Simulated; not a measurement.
Input (RPA@PBE/cc-pVQZ):

Input:
```yaml
crystal:
  periodic: [false, false, false]
  atoms:
    - {symbol: C, position_ang: [-2.27486008, -0.51736437, -1.03478591]}
    - {symbol: C, position_ang: [-1.64988732, 0.21539019, 0.16517997]}
    - {symbol: C, position_ang: [-0.34875673, -0.35784894, 0.59890388]}
    - {symbol: C, position_ang: [0.93184616, 0.37681533, 0.44359211]}
    - {symbol: C, position_ang: [1.35612331, 0.52540917, -1.02466243]}
    - {symbol: O, position_ang: [1.92803086, -0.32468170, 1.19068545]}
    - {symbol: H, position_ang: [-2.43113331, -1.57270680, -0.80410268]}
    - {symbol: H, position_ang: [-3.24118476, -0.08177839, -1.29837853]}
    - {symbol: H, position_ang: [-1.62453084, -0.46209101, -1.90931701]}
    - {symbol: H, position_ang: [-2.36666892, 0.17968772, 0.99588294]}
    - {symbol: H, position_ang: [-1.52729365, 1.27438447, -0.08216508]}
    - {symbol: H, position_ang: [-0.29817783, -1.37757272, 0.96022045]}
    - {symbol: H, position_ang: [0.80928359, 1.39243189, 0.85813628]}
    - {symbol: H, position_ang: [2.28373772, 1.10090834, -1.10074810]}
    - {symbol: H, position_ang: [0.59173285, 1.05150471, -1.59898499]}
    - {symbol: H, position_ang: [1.51362120, -0.45833453, -1.46863825]}
    - {symbol: H, position_ang: [2.77957512, 0.09661156, 1.03324575]}
basis:
  gaussian:
    orbitals: cc-pVQZ
hamiltonian:
  xc: pbe
magnetization: {spin_polarized: true, initial_magnetization: 1}
correlation: {method: rpa, electrons: outside_noble_gas}
```

End of the output:

```
integrals: 8.12 GiB planned
3827 factors; integrals over basis functions are off by at most 1.0e-3 eV
0.84 GiB of the device are held for the grids
10.28 GiB of device memory are held for the factors and their scratch space
mean field: 10.92 GiB planned
mean field evaluation 1: about -7382.6388 eV, gradient 6.8e1 eV
mean field evaluation 2: about -7382.6305 eV, gradient 6.8e1 eV
mean field evaluation 4: about -7402.4514 eV, gradient 1.6e1 eV
mean field evaluation 8: about -7403.5273 eV, gradient 2.8e-1 eV
mean field evaluation 16: about -7403.5279 eV, gradient 5.8e-4 eV
mean field -7403.52785008 eV, -272.0746301989 hartree, gradient 4.4e-6 eV, S^2 0.753682; 1 other end points of the search recorded, 0 dependent functions left out
6 core orbitals not correlated
reference -7363.72380567 eV, -270.6118585470 hartree; 19, 18 occupied and 635, 636 virtual orbitals, 3827 factors
Total energy: -7416.63634038 eV, -272.5563583323 hartree
```

It need not be the lowest isomer of its formula.
